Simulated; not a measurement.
Results of a calculation; reference values are marked as such.
Species: Re17+. Configuration: [Kr] 4d10 4f12. Code: a radial shooting solver on a logarithmic mesh with Libxc functionals. Model: scalar-relativistic Kohn-Sham, LDA (Slater exchange, Perdew-Wang correlation), spin-polarised, spherical densities, finite nucleus; open shells are filled with parallel spins first (spin-orbit coupling, left out, can overturn this in heavy ions); Fermi nuclear charge, rms radius 5.3698 fm.

Local quantities along the radius. ELF = 1/(1 + alpha^2) is the electron localisation function; alpha = (tau - tau_W)/tau_unif compares the Pauli kinetic energy density with that of the uniform gas (summed over spins); 4 pi r^2 rho is in e/bohr. tau is taken from the large components.

r (bohr)	ELF	alpha	4 pi r^2 rho
0.001475	0.999	0.02555	14.54
0.001921	0.999	0.02831	21.15
0.002501	0.999	0.03257	30.15
0.003256	0.998	0.03923	41.83
0.00424	0.998	0.05004	56.09
0.005521	0.995	0.06848	71.94
0.00719	0.990	0.1022	87.22
0.009362	0.972	0.1687	98.62
0.01229	0.909	0.3164	102.8
0.016	0.719	0.6258	98.83
0.02083	0.434	1.141	92.16
0.02713	0.333	1.416	93.15
0.03533	0.481	1.039	109.0
0.046	0.695	0.6620	131.2
0.0599	0.727	0.6126	137.3
0.07799	0.517	0.9674	119.6
0.1016	0.348	1.368	106.7
0.1322	0.557	0.8915	120.1
0.1722	0.720	0.6237	122.6
0.2242	0.492	1.016	87.48
0.292	0.282	1.597	65.14
0.3802	0.613	0.7940	75.39
0.495	0.725	0.6151	67.49
0.6446	0.554	0.8975	35.13
0.8394	0.196	2.025	10.67
1.093	0.024	6.340	1.881
1.423	0.001	28.34	0.1710
1.853	0.000	223.1	0.006094

On this mesh the ELF has minima near r = 0.027, 0.10, 0.29 bohr, which separate the shells, and maxima near 0.052 (0.74), 0.17 (0.72), 0.50 (0.73).

Self-consistent cycle (total energy in hartree, residual of the potential): 1: -16428.72412, 6e+01; 2: -16526.57826, 4e+01; 3: -16572.14169, 3e+00; 4: -16573.92007, 1e+00; 5: -16573.80222, 3e-01; 6: -16573.80772, 3e-02; 7: -16573.80789, 5e-03; 8: -16573.80792, 7e-04; 9: -16573.80793, 8e-05; 10: -16573.80793, 4e-05; 11: -16573.80793, 2e-06; 12: -16573.80793, 1e-07; 13: -16573.80793, 2e-08; 14: -16573.80793, 1e-08.

The run behind this took 0.21 s of wall time on one thread (processor not recorded).
